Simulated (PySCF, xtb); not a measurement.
C4H4Cl2, SMILES C(=C/C(=C)Cl)/Cl.

GFN2-xTB (xtb 6.7.1) at its own geometry gives an orbital gap of 3.19 eV and a dipole moment of 2.42 D.

Geometry: ωB97X-D3(BJ)/def2-SVP. The structure was generated by enumeration; whether it is a known compound was not checked. One conformer was computed; it need not be the lowest.

Question: What does M06-2X/def2-TZVP in PySCF give? (Estimate from the structure and the level; the computed values follow.)

Answer: gap 7.39 eV (levels -8.03 and -0.64 eV), dipole 2.45 D.
